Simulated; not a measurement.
Computed with an electronic-structure code on PBE0-D4/def2-TZVP structures; ΔE is electronic, products minus reactants. CCSD(T)/CBS is the MP2 limit (def2-TZVPP, def2-QZVPP) plus CCSD(T) − MP2 in def2-TZVPP, frozen cores. This one scheme is used for every species. Functionals use def2-TZVPP. B3LYP here is the variant with VWN-RPA as its local correlation; programs differ in this. HSE06 is defined as in plane-wave codes. One conformer a species, not always the lowest.

Reaction (cleavage of the B–Si bond): `C[SiH2]BN` + NH₃ → `NBN` + `C[SiH3]`

```
             level  ΔE (kJ/mol)  difference from CCSD(T)/CBS
       LDA (SPW92)       -113.2                         -5.2
            PBE-D4       -100.9                          7.1
         revPBE-D4        -99.7                          8.3
         r2SCAN-D4       -111.1                         -3.1
           PBE0-D4       -106.0                          2.0
          B3LYP-D4       -113.2                         -5.2
        r2SCANh-D4       -112.3                         -4.3
        r2SCAN0-D4       -114.1                         -6.1
          HSE06-D4       -106.0                          2.0
          BHLYP-D4       -119.4                        -11.4
      CAM-B3LYP-D4       -119.2                        -11.2
           ωB97X-V       -111.0                         -3.0
           ωB97M-V       -114.6                         -6.6
            B2PLYP       -116.2                         -8.2
          PBE-QIDH       -112.6                         -4.6
               PBE       -103.3                          4.7
            revPBE       -100.4                          7.6
              BLYP       -113.0                         -5.0
            r2SCAN       -112.0                         -4.0
             B3LYP       -117.0                         -9.0
           r2SCANh       -113.3                         -5.3
           r2SCAN0       -115.2                         -7.2
             HSE06       -108.4                         -0.4
             BHLYP       -123.8                        -15.8
           LC-ωPBE       -113.0                         -5.0
RPA@PBE/def2-TZVPP       -104.4                          3.6
       HF/def2-SVP       -136.8                        -28.8
      MP2/def2-SVP       -124.6                        -16.6
     CCSD/def2-SVP       -120.4                        -12.4
  CCSD(T)/def2-SVP       -118.0                        -10.0
     HF/def2-TZVPP       -130.1                        -22.1
    MP2/def2-TZVPP       -114.1                         -6.1
SCS-MP2/def2-TZVPP       -115.0                         -7.0
   CCSD/def2-TZVPP       -111.2                         -3.2
CCSD(T)/def2-TZVPP       -108.1                         -0.1
    MP2/def2-QZVPP       -114.3                         -6.3
SCS-MP2/def2-QZVPP       -115.2                         -7.2
      HF/CBS(def2)       -130.9                        -22.9
     MP2/CBS(def2)       -114.0                         -6.0
    CCSD/CBS(def2)       -111.0                         -3.0
       CCSD(T)/CBS       -108.0                            0
```

Largest T1 diagnostic among the species: 0.012.

From PBE to PBE0 (25 % exact exchange), in def2-TZVPP and without D4, ΔE moves by −5.1 kJ/mol. The D4 term adds +3.8 kJ/mol with B3LYP and +2.4 kJ/mol with PBE0; it sums over pairs of atoms, weighted by their polarisabilities, and B3LYP, whose exchange is more repulsive, gets the larger term. In def2-TZVPP, CCSD(T) changes the Hartree–Fock value by +22.0 kJ/mol (the triples alone add +3.1 kJ/mol) and MP2 changes it by +16.0 kJ/mol.

CCSD(T)/CBS has its own doubt, a few kJ/mol and more with outer-core shells, so smaller differences from it don't rank the levels.

Wall-clock times of runs on species here (4 to 12 atoms): LC-wPBE/def2-TZVPP single point (3 runs), 0.75 to 3.8 s each on 2 to 4 threads; PBE-D4/def2-TZVPP single point (4 runs), 0.75 to 3.8 s each on 2 to 4 threads; r2SCAN0-D4/def2-TZVPP single point (4 runs), 0.86 to 7 s each on 2 to 4 threads; HSE06-D4/def2-TZVPP single point, 2.7 s on 2 threads; PBE0-D4/def2-TZVP relaxation (4 runs), 2.4 to 37 s each on 2 to 4 threads; PBE0-D4/def2-TZVP vibrational analysis (4 runs), 7.5 s to 3.2 min each on 2 to 4 threads. They ran on AMD EPYC 7R13 or Arm Neoverse V2 (where recorded). Some hosts were shared with other jobs. The program was a development build.
